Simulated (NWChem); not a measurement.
System: Si2H2, singlet; SMILES of its parts [SiH].[SiH]

The following NWChem deck was run.

```
start job
memory heap 200 mb stack 900 mb global 1100 mb
geometry units angstroms noautosym nocenter noautoz
  Si     0.106867     1.049803     0.375267
  Si    -0.106867    -1.049803     0.375267
  H      1.424126     1.794458     0.374729
  H     -1.424126    -1.794458     0.374729
end
basis spherical
  Si library aug-cc-pvtz
  H library aug-cc-pvtz
end
dft
  xc pbe0
  iterations 150
end
property
  response 1 0.0
end
task dft property
```

Output (shortened):

```
             Northwest Computational Chemistry Package (NWChem) 7.3.0
             --------------------------------------------------------

                             Geometry "geometry" -> ""
                             -------------------------

 Output coordinates in angstroms (scale by  1.889725989 to convert to a.u.)

  No.       Tag          Charge          X              Y              Z
 ---- ---------------- ---------- -------------- -------------- --------------
    1 Si                  14.0000     0.10686700     1.04980300     0.37526700
    2 Si                  14.0000    -0.10686700    -1.04980300     0.37526700
    3 H                    1.0000     1.42412600     1.79445800     0.37472900
    4 H                    1.0000    -1.42412600    -1.79445800     0.37472900

 Effective nuclear repulsion energy (a.u.)      63.6397682999

                              NWChem Property Module
                              ----------------------

                                 NWChem DFT Module
                                 -----------------

 Summary of "ao basis" -> "ao basis" (spherical)
 ------------------------------------------------------------------------------
       Tag                 Description            Shells   Functions and Types
 ---------------- ------------------------------  ------  ---------------------
 Si                       aug-cc-pvtz               16       50   6s5p3d2f
 H                        aug-cc-pvtz                9       23   4s3p2d

            General Information
            -------------------
          SCF calculation type: DFT
          Wavefunction type:  closed shell.
          No. of atoms     :     4
          No. of electrons :    30
           Alpha electrons :    15
            Beta electrons :    15
          Charge           :     0
          Spin multiplicity:     1
          Use of symmetry is: off; symmetry adaption is: off
          Maximum number of iterations: 150
          AO basis - number of functions:   146
                     number of shells:    50
          Convergence on energy requested:  1.00D-06
          Convergence on density requested:  1.00D-05
          Convergence on gradient requested:  5.00D-04

              XC Information
              --------------
                         PBE0 Method XC Functional
                     Hartree-Fock (Exact) Exchange  0.250
          PerdewBurkeErnzerhof Exchange Functional  0.750
            Perdew 1991 LDA Correlation Functional  1.000 local
           PerdewBurkeErnz. Correlation Functional  1.000 non-local

             Grid Information
             ----------------
          Grid used for XC integration:  medium
          Radial quadrature: Mura-Knowles
          Angular quadrature: Lebedev.
          Tag              B.-S. Rad. Rad. Pts. Rad. Cut. Ang. Pts.
          ---              ---------- --------- --------- ---------
          Si                  1.10       88          15.0       590
          H                   0.35       45          16.0       434
          Grid pruning is: on
          Number of quadrature shells:   266
          Spatial weights used:  Erf1

      Superposition of Atomic Density Guess
      -------------------------------------

 Sum of atomic energies:        -578.68215061

      Non-variational initial energy
      ------------------------------

 Total energy =    -578.964882
 1-e energy   =    -928.546138
 2-e energy   =     285.941489
 HOMO         =      -0.194884
 LUMO         =      -0.093603

   convergence    iter        energy       DeltaE   RMS-Dens  Diis-err
 ---------------- ----- ----------------- --------- --------- ---------
 d= 0,ls=0.0,diis     1   -579.8184952263 -6.43D+02  4.13D-03  2.14D-01
 d= 0,ls=0.0,diis     2   -579.8359121172 -1.74D-02  7.66D-04  4.63D-03
 d= 0,ls=0.0,diis     3   -579.8368286567 -9.17D-04  1.32D-04  5.55D-04
 d= 0,ls=0.0,diis     4   -579.8369068593 -7.82D-05  3.10D-05  3.32D-05
 d= 0,ls=0.0,diis     5   -579.8369099811 -3.12D-06  8.66D-06  2.67D-06
 d= 0,ls=0.0,diis     6   -579.8369105723 -5.91D-07  1.70D-06  4.84D-08

         Total DFT energy =     -579.836910572326
      One electron energy =     -929.754086277814
           Coulomb energy =      328.440067312520
    Exchange-Corr. energy =      -42.162659906967
 Nuclear repulsion energy =       63.639768299935

 Numeric. integr. density =       29.999992685455

                       DFT Final Molecular Orbital Analysis
                       ------------------------------------

 Vector   13  Occ=2.000000D+00  E=-3.595790D-01
              MO Center=  4.5D-06,  4.9D-06,  3.8D-01, r^2= 3.9D+00
   Bfn.  Coefficient  Atom+Function         Bfn.  Coefficient  Atom+Function
  ----- ------------  ---------------      ----- ------------  ---------------
    11      0.256029  1 Si py                61     -0.256029  2 Si py
   102      0.199436  3 H  s                125      0.199435  4 H  s
    10      0.167847  1 Si px                60     -0.167848  2 Si px
   103      0.147520  3 H  s                126      0.147520  4 H  s
   101      0.118889  3 H  s                124      0.118889  4 H  s

 Vector   14  Occ=2.000000D+00  E=-2.654214D-01
              MO Center=  8.3D-07, -5.7D-06,  3.8D-01, r^2= 3.6D+00
   Bfn.  Coefficient  Atom+Function         Bfn.  Coefficient  Atom+Function
  ----- ------------  ---------------      ----- ------------  ---------------
     5      0.337078  1 Si s                 55     -0.337079  2 Si s
    10     -0.279651  1 Si px                60     -0.279652  2 Si px
     3      0.226079  1 Si s                 53     -0.226079  2 Si s
   103     -0.148356  3 H  s                126      0.148355  4 H  s
    16     -0.143771  1 Si px                66     -0.143771  2 Si px

 Vector   15  Occ=2.000000D+00  E=-2.205657D-01
              MO Center= -6.0D-07, -5.8D-06,  3.8D-01, r^2= 3.1D+00
   Bfn.  Coefficient  Atom+Function         Bfn.  Coefficient  Atom+Function
  ----- ------------  ---------------      ----- ------------  ---------------
    12      0.353018  1 Si pz                62      0.353021  2 Si pz
    18      0.264640  1 Si pz                68      0.264641  2 Si pz
    15      0.047511  1 Si pz                65      0.047511  2 Si pz
    23     -0.030825  1 Si d -1              73      0.030825  2 Si d -1
    28     -0.027411  1 Si d -1              78      0.027411  2 Si d -1

 Vector   16  Occ=0.000000D+00  E=-1.279719D-01
              MO Center= -1.2D-06,  4.8D-06,  3.8D-01, r^2= 4.8D+00
   Bfn.  Coefficient  Atom+Function         Bfn.  Coefficient  Atom+Function
  ----- ------------  ---------------      ----- ------------  ---------------
    11      0.289958  1 Si py                61     -0.289958  2 Si py
    17      0.229310  1 Si py                67     -0.229311  2 Si py
    10     -0.213677  1 Si px                60      0.213675  2 Si px
    16     -0.198369  1 Si px                66      0.198367  2 Si px
     5      0.169124  1 Si s                 55      0.169122  2 Si s

 Vector   17  Occ=0.000000D+00  E=-6.418872D-02
              MO Center=  4.4D-07,  2.3D-06,  3.8D-01, r^2= 5.3D+00
   Bfn.  Coefficient  Atom+Function         Bfn.  Coefficient  Atom+Function
  ----- ------------  ---------------      ----- ------------  ---------------
    18      0.382338  1 Si pz                68     -0.382337  2 Si pz
    12      0.352988  1 Si pz                62     -0.352987  2 Si pz
    21      0.195116  1 Si pz                71     -0.195115  2 Si pz
    23      0.072443  1 Si d -1              73      0.072444  2 Si d -1
    15      0.049664  1 Si pz                65     -0.049664  2 Si pz

 Vector   18  Occ=0.000000D+00  E=-1.649398D-02
              MO Center= -6.9D-06, -1.8D-05,  3.8D-01, r^2= 8.0D+00
   Bfn.  Coefficient  Atom+Function         Bfn.  Coefficient  Atom+Function
  ----- ------------  ---------------      ----- ------------  ---------------
   104      0.771778  3 H  s                127     -0.771791  4 H  s
     6     -0.596052  1 Si s                 56      0.596058  2 Si s
     3     -0.249535  1 Si s                 53      0.249537  2 Si s
    19     -0.226312  1 Si px                69     -0.226318  2 Si px
     5     -0.187993  1 Si s                 55      0.187996  2 Si s

     Multipole analysis of the density
     ---------------------------------

     L   x y z        total         alpha         beta         nuclear
     -   - - -        -----         -----         ----         -------
     0   0 0 0     -0.000000    -15.000000    -15.000000     30.000000

     1   1 0 0     -0.000002     -0.000001     -0.000001      0.000000
     1   0 1 0      0.000059      0.000029      0.000029      0.000000
     1   0 0 1     -0.000343    -10.636432    -10.636432     21.272521

     2   2 0 0    -21.486786    -18.556963    -18.556963     15.627139
     2   1 1 0      0.335821    -14.566959    -14.566959     29.469740
     2   1 0 1     -0.000001     -0.000001     -0.000001      0.000000
     2   0 2 0    -16.928009    -75.061812    -75.061812    133.195615
     2   0 1 1      0.000042      0.000021      0.000021      0.000000
     2   0 0 2    -23.105013    -19.094510    -19.094510     15.084007

 *** CALLING NEW AORESP DRIVER FOR CLOSED AND OPEN SHELLS ***
 Entering AOResponse driver routine

--------------------------------------------------------------------------------

          -----------------------------------------------
          Solving response equations for perturbing field
          -----------------------------------------------

 number of frequencies:     1
 frequency in a.u.:  0.0000000E+00
 Perturbing field: electric
 Using El. Dipole Length Gauge

 Setting up CPKS with frequency omega =      0.00000000 a.u.

 STATIC response

                                NWChem CPHF Module
                                ------------------

  scftype          =     RHF
  nclosed          =       15
  nopen            =        0
  variables        =     1965
  # of vectors     =        3
  tolerance        = 0.10D-03
  level shift      = 0.00D+00
  max iterations   =       50
  max subspace     =       30

 SCF residual:    2.7238905031478510E-005

Iterative solution of linear equations
  No. of variables     1965
  No. of equations        3
  Maximum subspace       30
        Iterations       50
       Convergence  1.0D-04

   iter   nsub   residual    time
   ----  ------  --------  ---------
     1      3    2.55D+01      80.5
     2      6    2.87D+00      97.4
     3      9    2.95D-01     111.5
     4     12    4.22D-02     124.5
     5     15    9.61D-03     138.5
     6     18    1.43D-03     151.6
     7     21    3.39D-04     167.0
     8     24    1.48D-05     182.2

 Electric Dipole Response Matrix (nonzero elements):

              1        2        3
    1   64.2021   6.2792  -0.0000
    2    6.2792 110.3817   0.0000
    3    0.0000  -0.0000  71.1714

 ------------------------------------------
 average:        81.91843 + I       0.00000

 DFT Linear Response polarizability / au
 Frequency  =       0.0000000 / au
              X              Y              Z
 -----------------------------------------------
 X      64.2021222      6.2791875     -0.0000004
 Y       6.2791804    110.3817222      0.0000000
 Z       0.0000007     -0.0000002     71.1714345
 -----------------------------------------------
 Eigenvalues =      63.3635487    111.2202958     71.1714345
 Isotropic   =      81.9184263
 Anisotropic =      44.4698922
 -----------------------------------------------

 Magnetic Dipole Response Matrix (nonzero elements):

 Exiting AOResponse driver routine
```

Level: PBE0/aug-cc-pVTZ. Low-valent species are run as closed-shell singlets; no triplet was tried in these runs. Structure relaxed at the PBE-D3(BJ)/def2-SVP level.
